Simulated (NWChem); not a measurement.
|  | SMILES | formula | geometry optimised at |
|---|---|---|---|
| A | [CH3][Re](=[O])(=[O])=[O] | CH3O3Re | PBE-D3(BJ)/def2-SVP |
| B | C1CCCCCCC1 | C8H16 | PBE0/def2-SVP |
| C | O=C[SiH](F)F | CH2F2OSi | PBE-D3(BJ)/def2-SVP |
| D | CC(C)(C)Cl | C4H9Cl | PBE0/def2-SVP |

Rank by dipole moment, lowest first, as NWChem gives it at MPW1K/def2-SVP; def2 core potentials past Kr. Flexible species stand in one conformer each, which need not be the lowest.

B (0.07 D), C (0.37 D), D (2.19 D), A (3.57 D)
